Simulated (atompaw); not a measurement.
**Which change was made? (Am, PAW (atompaw))**

- Element: Am
- Generator: atompaw 4.2.0.5
- Type: PAW
- Functional: LDA (PW92)
- Relativity: scalar-relativistic
- Frozen core: [Xe] 4f14 5d10
- Valence charge: 17
- Reference configuration: 5f7 6s2 6p6 6d0 7s0 7p0 (charge +2)
- Partial waves: 6s (bound): rc 2.45 bohr; 7s (bound, empty): rc 2.45 bohr; 6p (bound): rc 1.85 bohr; 7p (bound, empty): rc 2.45 bohr; 6d (bound, empty): rc 2.45 bohr; 6d channel at 2.25 Ry: rc 2.30 bohr; 5f (bound): rc 2.45 bohr; 5f channel at 0.7 Ry: rc 2.45 bohr
- Local potential: ultrasoft scheme with l = 4 at 1 Ry, radius 2.10 bohr
- Core correction: smooth core density matched at 1.80 bohr
- Augmentation charge: besselshape compensation charge, radius 2.10 bohr; PAW radius 2.45 bohr; waves and projectors: custom polynom2 7 10 vanderbiltortho

Cutoffs, loose and tight: the cutoffs (Ry, on a coarse ladder) from which the occupation-weighted sum of valence levels, in a spherical-Bessel basis at the reference potential, stays within 10 and 1 mRy of its value at 400 Ry. They see the waves, projectors and local potential, not the compensation charge or the core.

The base gives: outcome: generated; cutoff, loose: 40 Ry; cutoff, tight: 90 Ry; bound ghosts: d.

Problem. After one change the result is: outcome: generated; cutoff, loose: 40 Ry; cutoff, tight: 90 Ry; bound ghosts: s, d, p. Which change was it?
A. local potential ultrasoft scheme with l = 4 at 1 Ry, radius 1.24 bohr
B. local potential ultrasoft scheme with l = 4 at 1 Ry, radius 1.62 bohr
C. local potential ultrasoft scheme with l = 4 at 1 Ry, radius 1.02 bohr

Solution. B. The others give: local potential ultrasoft scheme with l = 4 at 1 Ry, radius 1.02 bohr → outcome: failed: atompaw: The overlap operator has at least one negative eigenvalue! | local potential ultrasoft scheme with l = 4 at 1 Ry, radius 1.24 bohr → outcome: generated; cutoff, loose: 40 Ry; cutoff, tight: 90 Ry; bound ghosts: s, p, d.

Timing: 4 timed runs behind this (1 unconverged or failed) lasted 11 to 12 s of wall time each, on one thread (processor not recorded).
